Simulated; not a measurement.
Species: Rn XII. Configuration: [Xe] 4f14 5d7.

Calculated with a radial shooting solver on a logarithmic mesh with Libxc functionals: scalar-relativistic Kohn-Sham, PBEsol, spin-polarised, spherical densities, point nucleus; open shells are filled with parallel spins first (spin-orbit coupling, left out, can overturn this in heavy ions).

Energy parts (eV):
| part | energy |
|---|---|
| total | -639901.69 |
| kinetic | 734484.77 |
| electron-nucleus | -1592835.36 |
| Hartree | 229529.02 |
| exchange-correlation | -11080.12 |

Orbitals (lengths in bohr, moments of r in powers of bohr):
| orbital | occ. | eigenvalue (eV) | <1/r> |
|---|---|---|---|
| 1s up | 1 | -98802.90 | 109.5 |
| 1s down | 1 | -98802.90 | 109.5 |
| 2s up | 1 | -18140.84 | 25.74 |
| 2s down | 1 | -18140.33 | 25.74 |
| 2p up | 3 | -15405.38 | 22.18 |
| 2p down | 3 | -15404.95 | 22.18 |
| 3s up | 1 | -4584.574 | 9.524 |
| 3s down | 1 | -4584.335 | 9.524 |
| 3p up | 3 | -3811.466 | 8.505 |
| 3p down | 3 | -3811.207 | 8.505 |
| 3d up | 5 | -3072.540 | 7.950 |
| 3d down | 5 | -3072.147 | 7.950 |
| 4s up | 1 | -1228.343 | 4.129 |
| 4s down | 1 | -1227.853 | 4.129 |
| 4p up | 3 | -975.0801 | 3.683 |
| 4p down | 3 | -974.6096 | 3.683 |
| 4d up | 5 | -697.5276 | 3.323 |
| 4d down | 5 | -696.9753 | 3.323 |
| 4f up | 7 | -394.9068 | 2.961 |
| 4f down | 7 | -394.2637 | 2.964 |
| 5s up | 1 | -375.2012 | 1.821 |
| 5s down | 1 | -372.6048 | 1.827 |
| 5p up | 3 | -298.9341 | 1.591 |
| 5p down | 3 | -295.9448 | 1.596 |
| 5d up | 5 | -212.0283 | 1.331 |
| 5d down | 2 | -208.8478 | 1.332 |
| 6s up | 0 | -163.1028 | 0.9019 |
| 6s down | 0 | -161.0837 | 0.8937 |
| 6p up | 0 | -137.5062 | 0.7974 |
| 6p down | 0 | -135.9248 | 0.7899 |

The highest occupied level is 5d down at -208.85 eV. For comparison, the ionisation energy in NIST's Atomic Spectra Database is 218 eV (theoretical). In exact Kohn-Sham theory the highest level is minus the ionisation energy, but local and semilocal functionals leave it too shallow, through self-interaction and a potential that decays too fast; potentials with the right tail come closer. Spin moment in Bohr magnetons: 3.

Timing: the run behind this took 0.29 s of wall time on one thread (processor not recorded).
